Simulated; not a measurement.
The numbers below are computed, except where a source is named.
Mn6+, configuration [Ne] 3s2 3p(1/2: 1, 3/2: 4) 3d(3/2: 2, 5/2: 0) (not the ground configuration). Level of theory: Dirac Kohn-Sham, PBE, spin-unpolarised, spherical densities, finite nucleus; Fermi nuclear charge, rms radius 3.7057 fm (a radial shooting solver on a logarithmic mesh with Libxc functionals).

X-ray form factor f0, the Fourier transform of the density (f0(0) = 19):

sin(theta)/lambda (1/angstrom),f0 (electrons)
0.05,18.855
0.1,18.432
0.15,17.766
0.2,16.905
0.25,15.911
0.3,14.844
0.4,12.711
0.5,10.830
0.6,9.341
0.8,7.438
1,6.375
1.25,5.400
1.5,4.494
2,2.971

Cost: the run behind this took 0.07 s on one thread (processor not recorded).
